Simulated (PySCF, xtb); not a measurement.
In2(mu-Cl)2(Cl)4 (Cl6In2), SMILES [Cl][In]([Cl])[Cl].[Cl][In]([Cl])[Cl] (of the two monomers; the molecule is their bridged dimer), neutral, multiplicity 1.

xtb with GFN2-xTB at its own geometry gives an orbital gap of 3.61 eV and a dipole moment of 0.01 D.

Geometry optimised at B3LYP-D3(BJ)/def2-SVP. The isomer is the one that the SMILES or the coordinates give; other isomers of the formula were not compared. The def2 effective core potentials stand for the cores of In; spin–orbit coupling is left out.

### Question
What does HF/def2-SVP run with PySCF give? (Estimate from the structure and the level; the computed values follow.)

### Answer
gap 13.01 eV (levels -12.73 and 0.29 eV), dipole 0.01 D.
